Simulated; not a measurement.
Series Sivinyl3X: PBE0-D4/def2-TZVP single points on relaxed structures, gas phase. Binding counts from free atoms in the multiplicity of their measured ground term, without zero-point energy. The structures are stationary points that may keep the symmetry of their start. Remarks come from the PBE and PBE0 runs and from stability tests at other levels; not every state was tested. HOMO above LUMO (over both spins), or a gap under 0.08 eV within one spin, warns that the state may not be the lowest or that an electron is smeared out.

```
                      species  atoms    state            geometry  HOMO (eV)  LUMO (eV)  gap (eV)  vertical IE (eV)  vertical triplet (eV)  binding per atom (eV)  point group (within 0.1 Å)                                     remarks
      Si(vinyl)3Br (C6H9BrSi)     17  singlet  r2SCAN-D4/def2-SVP      -7.75      -0.84      6.91              9.37                   4.00                   4.31                         C3v  gap within one spin near zero (+1 doublet)
  Si(vinyl)3(NMe2) (C8H15NSi)     25  singlet     PBE-D4/def2-SVP      -6.12      -0.78      5.34              7.81                   3.94                   4.26                           –                                           –
 Si(vinyl)3(NEt2) (C10H19NSi)     31  singlet  r2SCAN-D4/def2-SVP      -6.05      -0.68      5.38              7.60                   4.01                   4.27                           –                                           –
Si(vinyl)3(NiPr2) (C12H23NSi)     37  singlet  r2SCAN-D4/def2-SVP      -5.99      -0.43      5.57              7.43                   4.02                   4.28                           –                                           –
```

The gap (eV) runs from 5.34 (Si(vinyl)3(NMe2)) to 6.91 (Si(vinyl)3Br). The vertical IE (eV) runs from 7.43 (Si(vinyl)3(NiPr2)) to 9.37 (Si(vinyl)3Br). The vertical triplet (eV) runs from 3.94 (Si(vinyl)3(NMe2)) to 4.02 (Si(vinyl)3(NiPr2)).

Wall times, where recorded: PBE0-D4/def2-TZVP single point (12 runs, 17 to 37 atoms), 3.1 to 14 s each; r2SCAN-D4/def2-SVP relaxation (3 runs, 17 to 37 atoms), 13 s to 2.6 min each; PBE-D4/def2-SVP relaxation (25 atoms), 1.7 min. They ran on one NVIDIA H100 GPU, with 2 threads of AMD EPYC 7R13. Launch command of the longest: `dft run in.yaml --threads 2 --pin off --events-out ev --progress --plain --max-ram 20480MiB --backend cuda --devices 0, --max-vram 18GiB`. This isn't a like-for-like benchmark. The hosts and some GPUs were shared with other jobs. The program was a development build.
